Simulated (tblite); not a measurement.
Compound: C₇H₆F₂.
Atom-mapped SMILES: `[F:1]/[CH:2]=[C:3](/[F:4])[C:5]#[C:6][CH:7]1[CH2:8][CH2:9]1` (hydrogens: H10 on C2; H11 on C7; H12, H13 on C8; H14, H15 on C9)

Computed with GFN2-xTB (tblite), gas phase: L-BFGS steps from a force-field or distance-geometry start until the largest atomic force falls under 0.01 eV/Å.

Step 5: E = -745.4992 eV
```
atom  x, y, z in Å  |  force x, y, z in eV/Å
F1     -2.6632   -1.5239    0.9466    0.039  -0.062   0.052
C2     -3.2828   -0.5952    0.2080    0.044   0.066  -0.031
C3     -2.5829    0.3399   -0.4399    0.012  -0.085   0.065
F4     -3.2646    1.2486   -1.1707    0.020   0.001   0.007
C5     -1.1803    0.4569   -0.4241    0.061   0.002  -0.015
C6      0.0237    0.5424   -0.4068   -0.016   0.019  -0.002
C7      1.4424    0.6297   -0.3704    0.030  -0.007  -0.004
C8      2.2630   -0.6368   -0.2937    0.010   0.021  -0.017
C9      2.1794    0.2579    0.8946   -0.013  -0.008   0.006
H10    -4.3551   -0.6937    0.2104   -0.043   0.051  -0.054
H11     1.8495    1.4461   -0.9562   -0.050   0.004  -0.009
H12     1.7379   -1.5776   -0.2652   -0.043  -0.026  -0.001
H13     3.1869   -0.6628   -0.8509   -0.009  -0.015  -0.035
H14     3.0459    0.8446    1.1561   -0.001   0.045   0.022
H15     1.5958   -0.0682    1.7403   -0.040  -0.006   0.019
```

Step 6: E = -745.4999 eV
```
atom  x, y, z in Å  |  force x, y, z in eV/Å
F1     -2.6618   -1.5240    0.9468    0.001  -0.056   0.045
C2     -3.2835   -0.5951    0.2086    0.066   0.030  -0.008
C3     -2.5808    0.3379   -0.4382   -0.020  -0.044   0.032
F4     -3.2624    1.2468   -1.1689    0.004   0.019  -0.008
C5     -1.1792    0.4580   -0.4255    0.034  -0.024   0.006
C6      0.0243    0.5439   -0.4073    0.022   0.002   0.007
C7      1.4428    0.6291   -0.3700    0.011   0.004  -0.012
C8      2.2636   -0.6369   -0.2933   -0.015  -0.006  -0.025
C9      2.1794    0.2574    0.8948   -0.006   0.008   0.016
H10    -4.3567   -0.6917    0.2083   -0.007   0.043  -0.043
H11     1.8469    1.4458   -0.9562   -0.020   0.022  -0.018
H12     1.7368   -1.5774   -0.2654   -0.029  -0.012   0.000
H13     3.1863   -0.6633   -0.8521   -0.002  -0.015  -0.032
H14     3.0450    0.8456    1.1566   -0.003   0.037   0.021
H15     1.5948   -0.0680    1.7402   -0.036  -0.009   0.018
```

Step 7: E = -745.5004 eV
```
atom  x, y, z in Å  |  force x, y, z in eV/Å
F1     -2.6611   -1.5249    0.9476   -0.027  -0.038   0.031
C2     -3.2830   -0.5952    0.2093    0.032  -0.015   0.018
C3     -2.5797    0.3365   -0.4371    0.004   0.006  -0.003
F4     -3.2609    1.2458   -1.1679   -0.001   0.017  -0.007
C5     -1.1780    0.4582   -0.4263    0.007  -0.037   0.018
C6      0.0252    0.5448   -0.4075    0.015  -0.011   0.011
C7      1.4432    0.6288   -0.3700    0.018   0.010  -0.008
C8      2.2636   -0.6372   -0.2936   -0.014   0.002  -0.015
C9      2.1793    0.2573    0.8953   -0.007   0.005   0.002
H10    -4.3577   -0.6897    0.2062    0.039   0.036  -0.031
H11     1.8449    1.4460   -0.9565   -0.001   0.027  -0.020
H12     1.7357   -1.5774   -0.2656   -0.021  -0.006   0.000
H13     3.1860   -0.6639   -0.8535   -0.010  -0.015  -0.021
H14     3.0444    0.8469    1.1573   -0.010   0.025   0.019
H15     1.5936   -0.0680    1.7404   -0.025  -0.006   0.007
```

Step 8: E = -745.5009 eV
```
atom  x, y, z in Å  |  force x, y, z in eV/Å
F1     -2.6610   -1.5266    0.9490   -0.050  -0.012   0.010
C2     -3.2820   -0.5956    0.2103    0.008  -0.039   0.029
C3     -2.5784    0.3354   -0.4361    0.019   0.033  -0.023
F4     -3.2597    1.2455   -1.1672    0.005   0.001   0.004
C5     -1.1768    0.4576   -0.4265   -0.011  -0.039   0.022
C6      0.0262    0.5454   -0.4074    0.014  -0.017   0.011
C7      1.4440    0.6288   -0.3702    0.004   0.020  -0.008
C8      2.2633   -0.6374   -0.2941   -0.008  -0.006  -0.001
C9      2.1791    0.2573    0.8957   -0.001   0.004  -0.001
H10    -4.3577   -0.6872    0.2037    0.065   0.024  -0.017
H11     1.8432    1.4468   -0.9573    0.014   0.024  -0.016
H12     1.7341   -1.5776   -0.2658   -0.008   0.014  -0.002
H13     3.1855   -0.6647   -0.8552   -0.020  -0.015  -0.008
H14     3.0436    0.8486    1.1583   -0.025   0.005   0.014
H15     1.5920   -0.0682    1.7408   -0.007   0.002  -0.015
```

Task: Estimate the geometry and energy of step 9. (The exact step hangs on the optimiser's Hessian estimate; all steps are aligned on step 8, rigid shifts and turns removed.)

Result: E = -745.5013 eV, largest force 0.067 eV/Å
```
atom  x, y, z in Å  |  force x, y, z in eV/Å
F1     -2.6620   -1.5289    0.9509   -0.060   0.008  -0.005
C2     -3.2803   -0.5963    0.2115   -0.008  -0.035   0.020
C3     -2.5772    0.3346   -0.4355    0.031   0.033  -0.023
F4     -3.2585    1.2453   -1.1666    0.012  -0.015   0.016
C5     -1.1755    0.4560   -0.4262   -0.015  -0.030   0.021
C6      0.0273    0.5455   -0.4070    0.004  -0.018   0.008
C7      1.4448    0.6293   -0.3707   -0.002   0.019  -0.001
C8      2.2629   -0.6376   -0.2948   -0.003   0.005   0.018
C9      2.1789    0.2574    0.8961   -0.001  -0.001  -0.019
H10    -4.3564   -0.6842    0.2009    0.066   0.009  -0.003
H11     1.8419    1.4482   -0.9584    0.023   0.015  -0.008
H12     1.7324   -1.5776   -0.2659    0.000   0.027  -0.003
H13     3.1846   -0.6658   -0.8570   -0.024  -0.014   0.003
H14     3.0424    0.8504    1.1597   -0.032  -0.013   0.010
H15     1.5902   -0.0683    1.7409    0.007   0.009  -0.033
```

The energy changes by -0.0005 eV. The first-order estimate −F·Δx gives -0.0006 eV and the mean of the old and new forces, exact on a quadratic surface, -0.0005 eV. The step makes an angle of 56° with the force vector and moves no atom by more than 0.004 Å.

The cost below is that of the whole relaxation. Time: 0.27 s wall. Hardware: an Arm Neoverse N1 with one thread, shared host with 64 logical CPUs at a one-minute load of 61.
